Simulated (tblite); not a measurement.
Species: C6H5O3 (doublet state).
Structure used (GFN2-xTB), in Å, numbered top down from 1:
```xyz
14
C6H5O3 angstrom
O     -2.625   -0.331    1.340
C     -2.209   -0.369    0.096
C     -0.685   -0.178   -0.014
C     -0.136    0.944   -0.507
C      1.317    1.138   -0.510
O      1.850    2.126   -0.976
C      2.025    0.020    0.101
C      1.357   -1.048    0.562
O      0.028   -1.185    0.503
H     -2.720    0.353   -0.577
H     -2.391   -1.383   -0.331
H     -0.743    1.738   -0.909
H      3.099    0.079    0.168
H      1.830   -1.905    1.021
```

Computed with GFN2-xTB (tblite): harmonic, unscaled wavenumbers at the GFN2-xTB geometry, gas phase. Against measured fundamentals such values can be off by several per cent, at times by over 20. One conformer, not necessarily the lowest. Open shells enter through the occupations alone, without spin polarisation, and single modes of such species can be off by tens of per cent.

Harmonic wavenumbers (cm⁻¹): 27.2, 114.0, 142.8, 243.7, 291.3, 403.9, 453.0, 482.8, 512.2, 614.9, 681.5, 734.9, 824.7, 828.3, 847.2, 889.4, 912.8, 949.8, 1007.0, 1052.6, 1104.4, 1137.2, 1179.3, 1201.8, 1219.3, 1307.9, 1318.6, 1345.9, 1578.0, 1614.6, 1694.2, 2647.2, 2741.8, 3078.8, 3119.8, 3126.1.

A = 3470, B = 1200, C = 938.5 MHz; mass 125.024 u (most abundant isotopes); point group C1, symmetry number 1; spin multiplicity 2.

Question: Zero-point energy?

Answer: ½Σν̃ = 20714 cm⁻¹ = 59.23 kcal/mol.

Question: What is S at 500 K and 1 bar for an ideal gas of classical rigid rotors and harmonic oscillators?

Answer: Translation 42.98, rotation 30.34, vibration 36.34, spin (R ln 2) 1.38: S = 111.0 cal/(mol K).

Question: And Cp and H(500 K) − H(0)?

Answer: Cp = 45.69 cal/(mol K), of which vibrations give 37.75 (their classical limit is 36 R = 71.5); H(500 K) − H(0) = 13.40 kcal/mol without the zero-point energy, 9.43 from vibrations.

Question: Which modes carry the vibrational entropy at 500 K?

Answer: 27.2 cm⁻¹: 7.05; 114.0 cm⁻¹: 4.21; 142.8 cm⁻¹: 3.77; 243.7 cm⁻¹: 2.73; 291.3 cm⁻¹: 2.40; 403.9 cm⁻¹: 1.80 cal/(mol K); the other 30 give 14.38 together.

Question: Blend soft modes into free rotors: weight 1/[1 + (100 cm⁻¹/ν̃)⁴] for the oscillator and the rest for a rotor with moment μB/(μ + B), μ = h/(8π²ν), B = 10⁻⁴⁴ kg m². What vibrational entropy results?

Answer: 33.45 cal/(mol K) in place of 36.34, which changes −T·S at 500 K by +1.44 kcal/mol.

Hindered rotation and anharmonicity are outside this model. Other conformers, if any are populated, would add a mixing term that is left out. The structure is chiral; the term R ln 2 for an equal mix with its mirror image is left out.

Timing: the GFN2-xTB harmonic vibrations run behind this (14 atoms in its input) needed 0.36 s of wall time on one thread of Arm Neoverse V2, with a peak memory of 0.18 GiB. The host was shared, so the time is rough.
